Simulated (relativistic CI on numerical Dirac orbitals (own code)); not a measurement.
**Db83+: sensitivity of the levels to the model**

Base calculation: Dirac-Coulomb-Breit CI, KLI orbitals optimised for each configuration, a model potential for QED, unscaled Slater integrals.

CI space (outside the closed core [Ne]): 3s2 3p6 3d4, 3s2 3p5 3d5, 3s2 3p4 3d6, 3s 3p6 3d5, 3p6 3d6, 3s 3p5 3d6, 3s2 3p6 3d3 4s, 3s2 3p6 3d3 4p, 3s2 3p6 3d3 4d, 3s2 3p5 3d4 4s, 3s2 3p6 3d3 4f, 3s2 3p6 3d2 4s2, 3s2 3p6 3d2 4s 4p, 3s2 3p6 3d2 4s 4d, 3s2 3p6 3d3 5s, 3s2 3p6 3d2 4p2. Levels of other configurations are missing.

The lowest level and the first level of each name with at least 55 % of one term (blank where a level has no safe partner in the second run):

| Level | Base (eV) | Shift (eV) |
| --- | --- | --- |
| 3s2 3p6 3d4 3P_0 | 0.00 | 0.00 |
| 3s2 3p6 3d4 5D_2 | 733.04 | -1.50 |
| 3s2 3p6 3d4 5D_0 | 735.12 | -1.50 |
| 3s2 3p6 3d4 3H_5 | 743.56 | -1.51 |
| 3s2 3p6 3d4 1I_6 | 746.07 | -1.51 |
| 3s2 3p6 3d4 3F_4 | 792.31 | -1.50 |
| 3s2 3p6 3d4 1S_0 | 846.99 | -1.49 |
| 3s2 3p6 3d4 3H_6 | 1120.63 | -2.26 |
| 3s2 3p6 3d4 3G_5 | 1121.80 | -2.25 |
| 3s2 3p6 3d4 3P_1 | 1166.62 | -2.24 |
| 3s2 3p5 3d5 3P°_0 | 1285.45 | +2.90 |

At this charge energies of transitions that change n are usually good to better than 1 %, and those within a shell (Δn = 0) to a few per cent.

Question: One thing was changed in a second run, which moved the levels as shown. Which?
A. configuration mixing switched off
B. QED terms removed
C. only the first 3 configurations
D. P86 correlation estimate
E. Breit term removed

Answer: B. QED terms removed. QED shifts follow the density of s (and p1/2) electrons at the nucleus, so configurations move by their count of such electrons; where none moves, the smaller shifts of p3/2 electrons and of j = l + 1/2 against j = l − 1/2 set the pattern.

LS names give the leading component of a level, which can be under half, so a name can repeat, a term be missing and a line seem to break the LS rules.

Cost: of two timed runs behind this, the shorter needed 1.1 s of wall time and the longer 1.6 s, on one thread (processor not recorded).
